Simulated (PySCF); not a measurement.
How good is the calculation?

Molfile (atoms numbered from 1):
```
C5H6N2
     RDKit          3D

 13 13  0  0  0  0  0  0  0  0999 V2000
    0.6112    0.5987    2.0011 N   0  0  0  0  0  0  0  0  0  0  0  0
    0.2328    0.2880    0.7148 C   0  0  0  0  0  0  0  0  0  0  0  0
   -0.2130   -0.9925    0.3559 C   0  0  0  0  0  0  0  0  0  0  0  0
   -0.6263   -1.2245   -0.9502 C   0  0  0  0  0  0  0  0  0  0  0  0
   -0.5877   -0.1785   -1.8714 C   0  0  0  0  0  0  0  0  0  0  0  0
   -0.1653    1.0403   -1.5436 N   0  0  0  0  0  0  0  0  0  0  0  0
    0.2297    1.2654   -0.3010 C   0  0  0  0  0  0  0  0  0  0  0  0
    1.1718    1.4313    2.1251 H   0  0  0  0  0  0  0  0  0  0  0  0
    0.8936   -0.1702    2.5939 H   0  0  0  0  0  0  0  0  0  0  0  0
   -0.2365   -1.7935    1.1004 H   0  0  0  0  0  0  0  0  0  0  0  0
   -0.9759   -2.2145   -1.2522 H   0  0  0  0  0  0  0  0  0  0  0  0
   -0.9060   -0.3320   -2.9080 H   0  0  0  0  0  0  0  0  0  0  0  0
    0.5718    2.2823   -0.0650 H   0  0  0  0  0  0  0  0  0  0  0  0
  1  2  1  0
  2  3  1  0
  3  4  2  0
  4  5  1  0
  5  6  2  0
  6  7  1  0
  7  2  2  0
  1  8  1  0
  1  9  1  0
  3 10  1  0
  4 11  1  0
  5 12  1  0
  7 13  1  0
M  END
```

[PySCF 2.14.0 with density-fitted response routines: shieldings: GIAO PBE0/pcSseg-1; structure optimised with PBE0-D3(BJ)/def2-SVP; single conformer; no relativistic terms; no solvent model; equivalent nuclei averaged]

Reference values: estimated from measurements, as parent shift plus tabulated substituent increment (solution, not stated per compound (mostly CDCl3 or CCl4); Pretsch, Buehlmann, Badertscher, Structure Determination of Organic Compounds, 4th ed. (2009)).
```json
{"atoms": "C2", "quantity": "δ 13C", "reference": "145.1", "computed": "146.2", "computed, scaled": "141.3"}
{"atoms": "C5", "quantity": "δ 13C", "reference": "139.0", "computed": "143.8", "computed, scaled": "139.0"}
{"atoms": "C7", "quantity": "δ 13C", "reference": "137.9", "computed": "139.6", "computed, scaled": "135.0"}
{"atoms": "C4", "quantity": "δ 13C", "reference": "124.5", "computed": "128.6", "computed, scaled": "124.2"}
{"atoms": "C3", "quantity": "δ 13C", "reference": "121.5", "computed": "122.0", "computed, scaled": "117.8"}
{"atoms": "H13", "quantity": "δ 1H", "reference": "8.08", "computed": "8.11", "computed, scaled": "7.90"}
{"atoms": "H12", "quantity": "δ 1H", "reference": "7.99", "computed": "8.09", "computed, scaled": "7.88"}
{"atoms": "H11", "quantity": "δ 1H", "reference": "7.05", "computed": "6.96", "computed, scaled": "6.82"}
{"atoms": "H10", "quantity": "δ 1H", "reference": "6.97", "computed": "6.73", "computed, scaled": "6.60"}
```

Computed shifts are σ(ref) − σ with the named reference compound (TMS for H and C) calculated as an isolated molecule at the same level. The measured values may be among those fitted. Scaled to experiment by linear calibration (H and C: mostly CDCl3 data, vs TMS): 13C: δ = 178.46 − 0.972σ (rms 2.0 ppm, 209 shifts, 2.2 ppm with the 3 outliers that the fit left out); 1H: δ = 29.85 − 0.948σ (rms 0.21 ppm, 133 shifts). Occasional misses reach two or three times the rms, and more in compound classes unlike the fitted ones. H not on carbon is unscaled (vs computed TMS).

Problem. How far are the unscaled 13C shifts from the references?

Solution. Mean signed difference +2.44 ppm, mean absolute 2.44 ppm over 5 comparisons; the largest is +4.8 ppm at C5 (aromatic CH next to a ring nitrogen).

Problem. How far are the unscaled 1H shifts from the references?

Solution. Mean signed difference -0.05 ppm, mean absolute 0.11 ppm over 4 comparisons; the largest is -0.24 ppm at H10 (hydrogen on an aromatic CH).

Run time: the PBE0/pcSseg-1 NMR shielding run behind this (13 atoms in its input) took 16 s (wall time) on one thread (processor not recorded).
